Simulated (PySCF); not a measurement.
A series of related molecules.

All values: PBE0/pcSseg-1 (PySCF) at GFN2-xTB geometries, gas phase, one conformer each.

(1) Rank by dipole moment, highest first.
A. `[CH3:1][O:2][C:3](=[O:4])[c:5]1[cH:6][p:7][cH:8][p:9][cH:10]1` with C1–O2–C3–O4 0°, O2–C3–C5–C6 3°
B. `[CH3:1][O:2][C:3](=[O:4])[c:5]1[cH:6][p:7][cH:8][p:9][c:10]1[F:11]` with C1–O2–C3–O4 -3°, O2–C3–C5–C6 141°
C. `[CH3:1][O:2][C:3](=[O:4])[c:5]1[cH:6][p:7][cH:8][p:9][c:10]1[SiH3:11]` with C1–O2–C3–O4 0°, O2–C3–C5–C6 0°
D. `[CH3:1][O:2][C:3](=[O:4])[c:5]1[cH:6][p:7][cH:8][p:9][c:10]1[CH:11]=[O:12]` with C1–O2–C3–O4 9°, O2–C3–C5–C6 -93°, P9–C10–C11–O12 179°
E. `[CH3:1][O:2][C:3](=[O:4])[c:5]1[cH:6][p:7][cH:8][p:9][c:10]1[Cl:11]` with C1–O2–C3–O4 -2°, O2–C3–C5–C6 112°

(2) Rank by the highest Hirshfeld charge on any atom, lowest value first.
A. `COC(=O)C1=CP=CP=C1C`
B. `COC(=O)c1cpcpc1[SiH3]`
C. `COC(=O)C1=CP=CP=C1Cl`

Answers

(1) C (3.52 D), D (2.70 D), A (2.09 D), E (1.84 D), B (1.35 D).

(2) C (+0.200 e), A (+0.214 e), B (+0.252 e).

All values together:

```csv
SMILES,change,formula,μ (D),HOMO (eV),LUMO (eV),lowest IAO charge (e),highest IAO charge (e),lowest Hirshfeld charge (e),highest Hirshfeld charge (e)
COC(=O)c1cpcpc1,parent,C6H6O2P2,2.09,-7.55,-2.39,-0.622 (C),+0.509 (C),-0.242 (O),+0.210 (C)
COC(=O)c1cpcpc1F,H replaced by F,C6H5FO2P2,1.35,-7.47,-2.49,-0.623 (C),+0.517 (C),-0.246 (O),+0.207 (C)
C#Cc1pcpcc1C(=O)OC,H replaced by ethynyl,C8H6O2P2,2.07,-7.13,-2.68,-0.630 (C),+0.515 (C),-0.249 (O),+0.209 (C)
COC(=O)c1cpcpc1C=O,H replaced by CHO,C7H6O3P2,2.70,-7.83,-3.23,-0.631 (C),+0.525 (C),-0.255 (O),+0.201 (C)
COC(=O)c1cpcpc1[SiH3],H replaced by SiH3,C6H8O2P2Si,3.52,-7.49,-2.57,-0.620 (C),+0.631 (Si),-0.180 (O),+0.252 (Si)
COC(=O)c1cpcpc1C,H replaced by CH3,C7H8O2P2,2.17,-7.23,-2.10,-0.625 (C),+0.511 (C),-0.238 (O),+0.214 (C)
COC(=O)c1cpcpc1Cl,H replaced by Cl,C6H5ClO2P2,1.84,-7.40,-2.53,-0.629 (C),+0.516 (C),-0.248 (O),+0.200 (C)
```

Conformers: `[CH3:1][O:2][C:3](=[O:4])[c:5]1[cH:6][p:7][cH:8][p:9][cH:10]1` with C1–O2–C3–O4 0°, O2–C3–C5–C6 3°; `[CH3:1][O:2][C:3](=[O:4])[c:5]1[cH:6][p:7][cH:8][p:9][c:10]1[F:11]` with C1–O2–C3–O4 -3°, O2–C3–C5–C6 141°; `[CH:1]#[C:2][c:3]1[p:4][cH:5][p:6][cH:7][c:8]1[C:9](=[O:10])[O:11][CH3:12]` with C7–C8–C9–O10 -53°, C8–C9–O11–C12 179°; `[CH3:1][O:2][C:3](=[O:4])[c:5]1[cH:6][p:7][cH:8][p:9][c:10]1[CH:11]=[O:12]` with C1–O2–C3–O4 9°, O2–C3–C5–C6 -93°, P9–C10–C11–O12 179°; `[CH3:1][O:2][C:3](=[O:4])[c:5]1[cH:6][p:7][cH:8][p:9][c:10]1[SiH3:11]` with C1–O2–C3–O4 0°, O2–C3–C5–C6 0°; `[CH3:1][O:2][C:3](=[O:4])[c:5]1[cH:6][p:7][cH:8][p:9][c:10]1[CH3:11]` with C1–O2–C3–O4 0°, O2–C3–C5–C6 57°; `[CH3:1][O:2][C:3](=[O:4])[c:5]1[cH:6][p:7][cH:8][p:9][c:10]1[Cl:11]` with C1–O2–C3–O4 -2°, O2–C3–C5–C6 112°.

Problem. Give the shifts from the parent, `COC(=O)c1cpcpc1`.

Solution. 
```csv
SMILES,change in μ (D),change in HOMO (eV),change in LUMO (eV)
COC(=O)c1cpcpc1F,-0.74,+0.08,-0.10
C#Cc1pcpcc1C(=O)OC,-0.02,+0.42,-0.29
COC(=O)c1cpcpc1C=O,+0.61,-0.28,-0.84
COC(=O)c1cpcpc1[SiH3],+1.43,+0.06,-0.18
COC(=O)c1cpcpc1C,+0.08,+0.32,+0.29
COC(=O)c1cpcpc1Cl,-0.25,+0.15,-0.14
```

Run times: 7 timed runs behind this (PBE0/pcSseg-1 NMR shielding; inputs of 16 to 19 atoms) took 55 s to 2.9 min of wall time each (median 67 s), on one thread of Arm Neoverse V1 (where recorded). Some hosts were shared with other jobs, which can slow a run.
